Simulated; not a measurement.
All-electron atom: F V in [He] 2p3 (not the ground configuration). Calculated with a radial shooting solver on a logarithmic mesh with Libxc functionals: Dirac Kohn-Sham, PBE, spin-unpolarised, spherical densities, finite nucleus; open shells are shared between the two j in proportion to 2j + 1; Fermi nuclear charge, rms radius 2.8976 fm.

Unscreened Slater integrals over Kohn-Sham orbitals (cm^-1). Large and small components are both included.

\begin{tabular}{lr}
integral & value \\ \hline
F0(2p3/2,2p3/2) & 255190 \\
F2(2p3/2,2p3/2) & 119920 \\
F0(2p3/2,2p1/2) & 255360 \\
G2(2p3/2,2p1/2) & 119920 \\
F0(2p3/2,1s1/2) & 353090 \\
G1(2p3/2,1s1/2) & 49381 \\
F0(2p1/2,2p1/2) & 255530 \\
F0(2p1/2,1s1/2) & 353650 \\
G1(2p1/2,1s1/2) & 49497 \\
F0(1s1/2,1s1/2) & 1176500 \\
\end{tabular}

Run time: the run behind this took 0.03 s on one thread (processor not recorded).
